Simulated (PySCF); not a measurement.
# Nuclear repulsion and electron count by hand

System: BF₂, charge +1, singlet, at a GFN2-xTB geometry (a state made from the parent by changing its charge). Level: CCSD(T)/6-31G** in PySCF. Sums are taken with unrounded values, so a last digit can differ.

Coordinates (Å):

```
atom        x        y         z
----  -------  -------  --------
F1    0.00000  0.00000  -1.21896
B2    0.00000  0.00000   0.00000
F3    0.00000  0.00000   1.21896
```

Work out the nuclear repulsion energy and the numbers of alpha and beta electrons.

In atomic units each pair adds Z_i Z_j / r_ij, with r in bohr (1 bohr = 0.529177 Å).
| pair | r (Å) | r (bohr) | Z_i Z_j | term (Eh) |
|---|---|---|---|---|
| F1-B2 | 1.2190 | 2.3035 | 45 | 19.5355 |
| F1-F3 | 2.4379 | 4.6070 | 81 | 17.5820 |
| B2-F3 | 1.2190 | 2.3035 | 45 | 19.5355 |
The sum is 56.6530 Eh; PySCF gives 56.6530 Eh. The atomic numbers add up to 23, so at charge +1 there are 22 electrons; multiplicity 1 means 0 unpaired, so 11 alpha and 11 beta.
